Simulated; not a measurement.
Reactions of C3H8ClNSi (`C=CN(C)[SiH2]Cl`).

Gas-phase electronic energies from the program, PBE0-D4/def2-TZVP geometries. CCSD(T)/CBS adds triple-zeta CCSD(T) − MP2 to the extrapolated MP2 energy (def2 sets, frozen cores). This one scheme is used for every species, atoms too. Functionals use def2-TZVPP. Open shells (•) are unrestricted, without spin–orbit coupling. Spin–orbit coupling would lower the free atoms: a little for C, Cl, Si. Elements past krypton have def2 core potentials. Bonds to Sn are less sure, by a few kJ/mol each and by 10 to 20 or more in all where they break to atoms, as the def2 sets lack core-valence functions. Each species was taken in one conformer, which may not be the lowest.

```
                                                           reaction  r2SCAN-D4 (kJ/mol)  PBE-D4 (kJ/mol)  CCSD(T)/CBS(def2) (kJ/mol)
 `C=CN(C)[SiH2]Cl` + `[NH2][AlH2]` → `[AlH2][NH][SiH2]Cl` + `C=CNC`                   0                2                           4
      `C=CN(C)[SiH2]Cl` + `N[SiH2]N` → `N[SiH2]N[SiH2]Cl` + `C=CNC`                  -4               -4                           1
`C=CN(C)[SiH2]Cl` + `C[O][SnH3]` → `Cl[SiH2][O][SnH3]` + `C=CN(C)C`                -101              -92                        -101
                   `C=CN(C)[SiH2]Cl` → 3 C• + Cl• + 8 H• + N• + Si•                5313             5409                        5302
```

Largest T1 diagnostic: 0.013, for `C[O][SnH3]`.

Wall-clock times of runs on species here (6 to 14 atoms): PBE0-D4/def2-TZVPP single point (9 runs), 1.5 to 9 s each on 2 to 4 threads; PBE0-D4/def2-TZVP vibrational analysis (7 runs), 46 s to 3.2 min each on 2 to 4 threads, plus one NVIDIA H100 GPU for one of the runs. They ran on various AMD EPYC and Arm Neoverse processors (where recorded). Some hosts and some GPUs were shared, and the program was a development build.
